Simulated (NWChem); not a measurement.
```tsv
	SMILES	formula	geometry optimised at
A	[CH3][Zn][SH]	CH4SZn	PBE0/def2-SVP
B	[BeH][CH3]	CH4Be	PBE-D3(BJ)/def2-SVP
C	[OH][Cd][SiH3]	CdSiH4O	PBE0/def2-SVP
D	[NH2][Cd][SiH3]	CdSiNH5	PBE0/def2-SVP
```

Problem. Rank by dipole moment, lowest first, as NWChem gives it at PBE0/def2-SVP; def2 core potentials past Kr. Flexible species stand in one conformer each, which need not be the lowest.

Solution. B (0.66 D), D (1.18 D), C (1.52 D), A (1.97 D)
